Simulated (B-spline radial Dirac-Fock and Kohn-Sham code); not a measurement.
## Core and valence levels of Ta⁵⁺

System: tantalum as Ta⁵⁺ in the configuration 1s2 2s2 2p6 3s2 3p6 3d10 4s2 4p6 4d10 4f14 5s2 5p6, inside a Watson sphere of charge -5 and radius 2 Å (a model of the Madelung potential; inside it an electron's potential energy is raised by 36.0 eV); nuclear rms radius 5.3507 fm (A = 181).

Calculated with a radial B-spline solver, using Dirac-Fock ΔSCF + Breit + QED. Correlation and solid-state effects are left out. Energies are counted from the vacuum level.

All terms are in eV, carry their sign (relaxation lowers the binding energy) and add up to the binding energy; ⟨r⟩ is the mean radius of the orbital in the initial state.

```csv
subshell,−ε (Koopmans),relaxation,Breit,self-energy,vacuum polarisation,binding energy,⟨r⟩ (bohr)
K,67862.2,-85.26,-219.02,-140.99,26.34,67443.3,0.019
L1,11812.1,-50.20,-24.28,-20.16,3.53,11721.0,0.078
L2,11264.4,-54.61,-40.22,-0.05,0.14,11169.6,0.065
L3,9991.5,-51.65,-24.50,-1.44,-0.13,9913.8,0.073
M1,2783.1,-27.65,-4.35,-4.61,0.78,2747.3,0.204
M2,2540.7,-28.63,-7.48,-0.10,0.03,2504.5,0.194
M3,2262.3,-27.06,-4.20,-0.36,-0.04,2230.6,0.208
M4,1858.6,-29.69,-3.20,0.33,-0.04,1826.0,0.183
M5,1798.6,-29.12,-2.00,0.17,-0.04,1767.6,0.187
N1,616.2,-10.21,-0.88,-1.10,0.19,604.2,0.459
N2,515.2,-9.99,-1.53,-0.01,0.01,503.7,0.466
N3,450.5,-8.91,-0.75,-0.07,-0.01,440.8,0.497
N4,284.1,-8.47,-0.42,0.08,-0.01,275.3,0.517
N5,272.0,-8.11,-0.17,0.05,-0.01,263.8,0.529
N6,63.23,-6.72,0.09,0.05,-0.01,56.65,0.616
N7,61.07,-6.52,0.18,0.04,-0.01,54.76,0.625
O1,107.5,-1.11,-0.13,-0.19,0.03,106.1,1.099
O2,74.18,-0.98,-0.20,0.01,0.00,73.01,1.195
O3,64.33,-0.78,-0.08,0.00,0.00,63.46,1.279
```

For the deepest level, K (1s), the Breit terms make up -0.325 % of the binding energy, QED -0.170 % and orbital relaxation -0.126 %.
